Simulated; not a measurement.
Dy52+, configuration [Ne] 3s2 3p2 (the NIST ground configuration). Calculated with a radial shooting solver on a logarithmic mesh with Libxc functionals: scalar-relativistic Kohn-Sham, PBEsol, spin-unpolarised, spherical densities, point nucleus.

Local quantities along the radius. ELF = 1/(1 + alpha^2) is the electron localisation function; alpha = (tau - tau_W)/tau_unif compares the Pauli kinetic energy density with that of the uniform gas; s = |grad rho|/(2 (3 pi^2)^(1/3) rho^(4/3)) is the reduced gradient. tau is taken from the large components.

r (bohr)    ELF    alpha       s
0.001054  1.000  0.02074  0.8312
0.001308  1.000  0.02135  0.7497
0.001624  1.000  0.02236  0.6857
0.002015  0.999  0.02390  0.6366
0.002501  0.999  0.02614  0.6004
0.003104  0.999  0.02941  0.5757
0.003852  0.999  0.03419  0.5614
0.004781  0.998  0.04135  0.5573
0.005934  0.997  0.05242  0.5633
0.007364  0.995  0.07027  0.5800
0.00914   0.990   0.1007  0.6082
0.01134   0.976   0.1555  0.6482
0.01408   0.937   0.2603  0.6970
0.01747   0.821   0.4662  0.7421
0.02169   0.585   0.8423  0.7476
0.02691   0.362    1.327  0.6538
0.0334    0.314    1.479  0.4614
0.04146   0.455    1.095  0.3151
0.05145   0.687   0.6752  0.3123
0.06386   0.822   0.4650  0.4174
0.07925   0.837   0.4407  0.5963
0.09836   0.664   0.7109  0.8326
0.1221    0.238    1.792  0.9435
0.1515    0.162    2.278  0.5959
0.188     0.537   0.9292  0.5009
0.2334    0.838   0.4400  0.8732
0.2896    0.830   0.4527   1.648
0.3595    0.566   0.8764   3.398
0.4461    0.107    2.894   8.317
0.5537    0.003    17.05   25.97
0.6872    0.000    199.5   111.1

On this mesh the ELF has minima near r = 0.033, 0.14 bohr, which separate the shells, and maxima near 0.071 (0.84), 0.26 (0.86).

Timing: the calculation behind this took 0.08 s on one thread (processor not recorded).
